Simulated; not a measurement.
Reaction (substitution at a C–O bond): `C=CCOC(C)=O` + `C=CN[SiH3]` → `C=CCN([SiH3])C=C` + acetic acid

Computed with an electronic-structure code on PBE0-D4/def2-TZVP structures; ΔE is electronic, products minus reactants. CCSD(T)/CBS adds triple-zeta CCSD(T) − MP2 to the extrapolated MP2 energy (def2 sets, frozen cores). This one scheme is used for every species. Functionals use def2-TZVPP. B3LYP here is the variant with VWN-RPA as its local correlation; programs differ in this. Each species was taken in one conformer, which may not be the lowest.

```csv
level,ΔE (kcal/mol),difference from CCSD(T)/CBS
r2SCAN-D4,-2.8,0.9
B3LYP-D4,-3.0,0.7
ωB97M-V,-3.4,0.3
B2PLYP,-2.0,1.7
MP2/def2-TZVPP,-5.3,-1.6
CCSD(T)/def2-TZVPP,-3.7,0.0
HF/def2-QZVPP,1.0,4.7
HF/CBS(def2),1.0,4.7
MP2/CBS(def2),-5.4,-1.7
CCSD/CBS(def2),-3.2,0.5
CCSD(T)/CBS,-3.7,0
```

Largest T1 diagnostic among the species: 0.015.

In def2-TZVPP, CCSD(T) changes the Hartree–Fock value by −4.7 kcal/mol (the triples alone add −0.5 kcal/mol) and MP2 changes it by −6.3 kcal/mol. The D4 term adds −2.7 kcal/mol with B3LYP and −1.5 kcal/mol with PBE0; it sums over pairs of atoms, weighted by their polarisabilities, and B3LYP, whose exchange is more repulsive, gets the larger term.

CCSD(T)/CBS has its own doubt, a few kJ/mol and more with outer-core shells, so smaller differences from it don't rank the levels.

Wall-clock times of runs on species here (8 to 18 atoms): PBE0-D4/def2-TZVPP single point (4 runs), 1.1 to 7.5 s each on 2 threads, plus one NVIDIA H100 GPU for 2 of the runs; PBE0-D4/def2-TZVP vibrational analysis (2 runs), 43 to 86 s each on 2 threads, plus one NVIDIA H100 GPU for one of the runs. The processor was AMD EPYC 7R13 (where recorded). Some hosts and some GPUs were shared, so the times are rough. The program was a development build.
